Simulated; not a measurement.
A set of 12 reactions (isomerisation), with CCSD(T)/CBS values in kJ/mol:

| reaction | ΔE |
| --- | --- |
| `OC[SiH2]O[SiH3]` → `C[SiH](O)[SiH2]O` | -82.0 |
| `CC1N=C1N` → `CN1C=NC1` | 26.2 |
| `B[Se][AlH][CH3]` → `[AlH2][BH]C[SeH]` | 277.7 |
| `F[Si@H]1N[C@@H]1[SiH3]` → `N[Si@@H]1[SiH2][C@H]1F` | 208.6 |
| `C[SiH2]C(F)Br` → `CC[SiH](F)Br` | -352.0 |
| `[TeH]C1[O][AlH][SiH2]1` → `O=C[Te][SiH2][AlH2]` | 26.5 |
| `C=NCO` → `C=C(N)O` | -53.9 |
| `BC(C)CO` → `BOC(C)C` | -166.9 |
| `OCC[SiH2]S` → `[SiH3]OCCS` | 19.5 |
| `CC1(Cl)C[SiH2]1` → `C[C@H]1[SiH2][C@@H]1Cl` | 11.8 |
| `[SiH3]N1CSC1` → `C[SiH]1NCS1` | -203.9 |
| `N=C1C(F)[SiH]1F` → `CC1=N[Si]1(F)F` | -340.4 |

Isolated molecules relaxed with PBE0-D4/def2-TZVP; ΔE leaves out vibrations. CBS: MP2 limit from def2 TZ/QZ plus the TZ coupled-cluster correction, frozen cores. Functionals use def2-TZVPP. B3LYP here is the variant with VWN-RPA as its local correlation; programs differ in this. def2 core potentials past Kr. For Br, Se, Te outer-core shells are correlated without core-valence functions, which leaves a few kJ/mol of doubt a bond. Scalar relativity is left out up to krypton. Each species was taken in one conformer, which may not be the lowest. Close contacts that the SMILES don't draw, and that count in the energies: H···Al 1.94 Å in `B[Se][AlH][CH3]`; Se···Al 2.75 Å in `[AlH2][BH]C[SeH]`; H···Si 1.63 Å in `N[Si@@H]1[SiH2][C@H]1F`; Al···Te 2.86 Å in `O=C[Te][SiH2][AlH2]`.

Task: Give the mean, mean absolute and largest difference (level minus CCSD(T)/CBS, kJ/mol) for: PBE-D4, PBE0-D4, B3LYP-D4, B2PLYP, PBE, B3LYP, SCS-MP2/def2-TZVPP, CCSD/def2-TZVPP, CCSD(T)/def2-TZVPP, HF/def2-QZVPP, MP2/def2-QZVPP, SCS-MP2/def2-QZVPP, HF/CBS(def2), CCSD/CBS(def2). (Best estimate.)

Result: the program gave:
| level | mean | mean absolute | largest |
| --- | --- | --- | --- |
| PBE-D4 | 0.7 | 17.5 | 46.0 |
| PBE0-D4 | -0.3 | 11.1 | 25.1 |
| B3LYP-D4 | 0.1 | 9.5 | 21.8 |
| B2PLYP | 0.1 | 4.6 | -7.8 |
| PBE | 0.4 | 17.0 | 46.4 |
| B3LYP | -0.4 | 9.9 | 22.4 |
| SCS-MP2/def2-TZVPP | 2.2 | 5.5 | 17.0 |
| CCSD/def2-TZVPP | 0.7 | 3.9 | -10.2 |
| CCSD(T)/def2-TZVPP | 1.3 | 3.5 | 6.8 |
| HF/def2-QZVPP | -4.1 | 16.5 | -33.0 |
| MP2/def2-QZVPP | 0.9 | 7.3 | 19.4 |
| SCS-MP2/def2-QZVPP | 1.3 | 5.8 | 19.7 |
| HF/CBS(def2) | -4.2 | 16.6 | -33.3 |
| CCSD/CBS(def2) | -0.6 | 2.9 | 5.7 |

The largest T1 diagnostic in the set is 0.016, for `O=C[Te][SiH2][AlH2]` (customary mark 0.02).

CCSD(T)/CBS is a level of theory with its own doubt, and the functionals carry their triple-zeta basis error, so these figures describe this set and don't rank the functionals.

Wall times of runs on species here (9 to 14 atoms): PBE-D4/def2-TZVPP single point (24 runs), 1.5 to 9.5 s each on 2 to 4 threads; PBE0-D4/def2-TZVPP single point (24 runs), 1.6 to 6.5 s each on 2 to 4 threads; B3LYP-D4/def2-TZVPP single point (24 runs), 2.5 to 11 s each on 2 to 4 threads; PBE0-D4/def2-TZVP relaxation (24 runs), 14 s to 1.8 min each on 2 to 4 threads, plus one NVIDIA H100 GPU for 2 of the runs; PBE0-D4/def2-TZVP vibrational analysis (8 runs), 72 s to 11 min each on 2 to 4 threads; CCSD(T)/def2-TZVPP single point (24 runs), 3.2 s to 6.6 min each on 2 to 4 threads, plus one NVIDIA H100 GPU for 2 of the runs. They ran on various AMD EPYC, Arm Neoverse and Intel Xeon processors (where recorded). Some hosts and some GPUs were shared, and the program was a development build.
